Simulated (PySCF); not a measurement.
Al(F)2(Cl)(NH3) (AlClF2H3N), SMILES N.[F][Al]([F])[Cl] (of its parts, which are bonded in the computed structure), neutral, multiplicity 1. The structure is a stationary point at PBE-D3(BJ)/def2-SVP.

Calculation: PBE-D3(BJ)/def2-SVP (PySCF 2.14.0).

Harmonic wavenumbers (cm⁻¹): 123, 124, 132, 181, 218, 256, 447, 495, 613, 622, 785, 900, 1168, 1566, 1567, 3375, 3501, 3501. Rotational constants (GHz): 3.251, 2.021, 1.992; symmetry number 1.

Question: Work out the zero-point energy and the ideal-gas rigid-rotor harmonic-oscillator thermochemistry at 298.15 K and 1 atm.

Answer: ZPE = ½ Σ hcν = ½ × 19574 cm⁻¹ = 117.08 kJ/mol. H − E(el) = 139.12 kJ/mol. Entropy in J/(mol K): translation 168.19, rotation 115.47, vibration 74.19, total 357.84. G − E(el) = 32.42 kJ/mol. Cp = 105.85 J/(mol K). Modes under 150 cm⁻¹ make the vibrational entropy uncertain.
